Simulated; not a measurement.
Trial structure: Mo(O)F4, multiplicity 3.

```xyz
6

Mo     0.0606    -0.0614     0.0440
O      1.1994    -0.6286     1.1151
F     -1.0891     0.6151    -1.0538
F      0.0308     1.5647     0.8048
F      1.0201    -0.3004    -1.4054
F     -1.2218    -1.1893     0.4952
```
Charge 0, spin multiplicity 3.

What does the optimisation end at, by r2SCAN/def2-TZVP with def2 ECPs, unrestricted?

After 15 energy evaluations the energy has fallen by 65.5 kcal/mol and the intended bonds are there, in a shape that is five-coordinate with largest angles of 155° and 123°, trans F/F. The end point (Cs): minimum.

Final distances Mo1–O2 1.852 Å, Mo1–F3 1.841 Å, Mo1–F4 1.871 Å, Mo1–F5 1.871 Å, Mo1–F6 1.806 Å; angles at Mo1 80, 80, 88, 88, 102, 102, 117, 121, 123, 155°.

At this level the state lies 56.1 kcal/mol above the end found at multiplicity 1, a C3v trigonal bipyramid with O axial. That is not the square pyramid known for singlet MoOF4, so this is not the gap to the ground-state structure. At the end point <S²> = 2.01. Spin–orbit coupling is left out, which matters for heavy atoms. Bonds are judged by distance (1.2 times the sum of covalent radii, 1.32 for bridging hydrogen, 1.5 where pieces are held stiffly; atoms across a flat four-ring of two O, N, S or halogen bridges, and doubly bridged s-block atoms, are not joined).
